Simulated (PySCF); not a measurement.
Several molecules and their computed UV-vis stick spectra, shuffled. Method used: TDDFT B3LYP/def2-SVPD, vertical, gas phase, core orbitals frozen in the response (PySCF). Geometries: GFN2-xTB; one conformer of each isolated species. Triplets are in the Tamm–Dancoff approximation.

A. `OC[C@H]1[SiH2]OC1=S`
B. `[H]/N=C/C=C\C(=O)OC`
C. `P[SiH](N(C)C=C)P`
D. `FC1CC1`
E. `CN(C)/C([SiH3])=P/P`

Lowest singlet levels (six at most, fewer where fewer were computed) with oscillator strengths:

1. 378 nm (f 0.000); 267 nm (f 0.027); 228 nm (f 0.016); 225 nm (f 0.024); 222 nm (f 0.069); 216 nm (f 0.269); T1 2.93 eV
2. 163 nm (f 0.004); 154 nm (f 0.016); 152 nm (f 0.002); 149 nm (f 0.017); 145 nm (f 0.017); 141 nm (f 0.030); T1 7.43 eV
3. 327 nm (f 0.044); 298 nm (f 0.159); 272 nm (f 0.015); 262 nm (f 0.003); 242 nm (f 0.008); 232 nm (f 0.004); T1 2.38 eV
4. 263 nm (f 0.019); 247 nm (f 0.025); 236 nm (f 0.022); 228 nm (f 0.027); 220 nm (f 0.019); 210 nm (f 0.028); T1 4.19 eV
5. 345 nm (f 0.000); 274 nm (f 0.000); 231 nm (f 0.560); 216 nm (f 0.076); 198 nm (f 0.000); 185 nm (f 0.001); T1 3.10 eV

**Question.** Which spectrum belongs to which structure?

**Answer.** 1 = A, 2 = D, 3 = E, 4 = C, 5 = B.
- A: S1 at 3.28 eV, HOMO→LUMO (99%); S1 has the pattern of n→π* at C=S; HOMO -6.25 and LUMO -1.59 eV.
- B: S1 at 3.60 eV, HOMO→LUMO (99%); Löwdin shares by element: HOMO nitrogen 50%, carbon 14% or more, oxygen 13% or more, hydrogen 6% or more (atoms not listed hold the other 17%); LUMO carbon 49% or more, nitrogen 18% (atoms not listed hold the other 32%); HOMO -7.34 and LUMO -2.50 eV; point group Cs, 3 of its 6 listed states under f = 0.0005.
- C: S1 at 4.72 eV, HOMO→LUMO (98%); Löwdin shares by element: HOMO carbon 46% or more, nitrogen 30% (atoms not listed hold the other 24%); LUMO phosphorus 45%, silicon 21%, hydrogen 6% or more (atoms not listed hold the other 27%); HOMO -5.88 and LUMO -0.36 eV.
- D: S1 at 7.62 eV, HOMO→LUMO (95%); Löwdin shares by element: HOMO carbon 66%, fluorine 24%; LUMO carbon 52%, hydrogen 14% or more (atoms not listed hold the other 35%); HOMO -8.02 and LUMO 0.66 eV; point group Cs.
- E: S1 at 3.79 eV, HOMO-1→LUMO (59%), HOMO→LUMO (39%); Löwdin shares by element: HOMO phosphorus 48%, nitrogen 20%, carbon 15% or more (atoms not listed hold the other 17%); LUMO carbon 30% or more, phosphorus 27% or more, nitrogen 15%, silicon 9% (atoms not listed hold the other 20%); HOMO -5.41 and LUMO -1.22 eV.

Cost: 5 timed runs behind this (TDDFT B3LYP/def2-SVPD; inputs of 9 to 18 atoms) took 7.9 to 55 s of wall time each (median 37 s), on one thread of Arm Neoverse V1 or Arm Neoverse V2 (where recorded). Some hosts were shared with other jobs, which can slow a run.
